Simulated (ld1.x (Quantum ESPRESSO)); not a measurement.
# How hard is this uranium TM potential?

ld1.x (Quantum ESPRESSO) 7.5 input, shortened:

```
&input
   title='U', zed=92., rel=1, dft='BLYP', iswitch=3,
   config='[Rn] 5f3 6d1 7s0 7p0'
 /
 &inputp
   pseudotype=2, tm=.true., lloc=0,
   nlcc=.true., new_core_ps=.true.
 /
4
6P  2  1   6.00   0.00  2.85  2.85  0.0
6D  3  2   1.00   0.00  3.00  3.00  0.0
5F  4  3   3.00   0.00  1.30  1.30  0.0
6S  1  0   2.00   0.00  1.45  1.45  0.0
 &test
   configts(1)='5f3 6s2 6p6 6d1 7s0 7p0'
 /
```

The pseudo-atom Hamiltonian at the reference potential is diagonalised in spherical Bessel functions j_l(qr) that vanish at 20 bohr, with q² up to the cutoff. All-electron valence levels (Ry): 6p -2.6524, 7p -0.7514, 6d -1.0394, 5f -1.1876, 6s -4.4701, 7s -1.1050.

Problem. How do the lowest levels (Ry) of each channel move with the cutoff, and are there ghosts?

Solution.

| cutoff (Ry) | p #1 | p #2 | p #3 | d #1 | f #1 | s #1 | s #2 | s #3 | Σ f·Δε (mRy) |
| --- | --- | --- | --- | --- | --- | --- | --- | --- | --- |
| 8 | -2.6449 | -0.7556 | -0.3503 | -1.0344 | -0.3839 | -3.8809 | -0.9832 | -0.4265 | 3640.0 |
| 18 | -2.6522 | -0.7602 | -0.3523 | -1.0394 | -0.4272 | -4.4103 | -1.0983 | -0.4632 | 2402.1 |
| 40 | -2.6524 | -0.7617 | -0.3531 | -1.0394 | -0.5864 | -4.4535 | -1.1090 | -0.4667 | 1836.9 |
| 60 | -2.6524 | -0.7618 | -0.3531 | -1.0394 | -0.9160 | -4.4684 | -1.1126 | -0.4679 | 818.2 |
| 110 | -2.6524 | -0.7618 | -0.3531 | -1.0394 | -1.1835 | -4.4701 | -1.1129 | -0.4679 | 12.2 |
| 180 | -2.6524 | -0.7618 | -0.3531 | -1.0394 | -1.1875 | -4.4702 | -1.1129 | -0.4679 | 0.2 |
| 400 | -2.6524 | -0.7618 | -0.3531 | -1.0394 | -1.1876 | -4.4702 | -1.1129 | -0.4679 | 0.0 |

Result: no extra level below or beside the all-electron valence levels (p, d, f, s tested); 10 mRy is reached at 120 Ry and 1 mRy at 140 Ry.

1 of 7 tests not solved or not reliable.

Time and hardware: the run behind this took 2.6 s (wall time) on one thread (processor not recorded).
